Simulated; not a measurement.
Series BMe2X: PBE-D4/def2-TZVP single points on relaxed structures, gas phase. Binding counts from free atoms in the multiplicity of their measured ground term, without zero-point energy. The structures are stationary points that may keep the symmetry of their start.

(1) Estimate the order by gap (eV), lowest first.
A. BMe2F (C2H6BF) (singlet)
B. BMe2Br (C2H6BBr) (singlet)
C. BMe2(OH) (C2H7BO) (singlet)

(1) B (4.73), A (6.21), C (6.61).

In full:

| species | atoms | state | geometry | HOMO (eV) | LUMO (eV) | gap (eV) | vertical IE (eV) | vertical triplet (eV) | binding per atom (eV) | point group (within 0.1 Å) |
| --- | --- | --- | --- | --- | --- | --- | --- | --- | --- | --- |
| BMe2Br (C2H6BBr) | 10 | singlet | PBE0-D4/def2-SVP | -6.58 | -1.85 | 4.73 | 9.83 | 4.81 | 3.96 | C2 |
| BMe2F (C2H6BF) | 10 | singlet | r2SCAN-D4/def2-SVP | -7.18 | -0.96 | 6.21 | 10.65 | 5.86 | 4.23 | C2 |
| BMe2(OH) (C2H7BO) | 11 | singlet | PBE0-D4/def2-SVP | -6.95 | -0.34 | 6.61 | 10.29 | 6.28 | 4.19 | – |

The gap (eV) runs from 4.73 (BMe2Br) to 6.61 (BMe2(OH)). The vertical IE (eV) runs from 9.83 (BMe2Br) to 10.65 (BMe2F). The vertical triplet (eV) runs from 4.81 (BMe2Br) to 6.28 (BMe2(OH)).

Run times: 15 of the runs behind this (inputs of 10 to 11 atoms) took 0.75 to 20 s of wall time each (median 1.9 s), on 4 threads of Arm Neoverse V2. Among them: PBE0-D4/def2-TZVP single point (3 runs), 1.1 to 2.2 s each; PBE0-D4/def2-SVP relaxation (2 runs), 4.4 to 20 s each. This isn't a like-for-like benchmark. The hosts were shared with other jobs. The program was a development build.
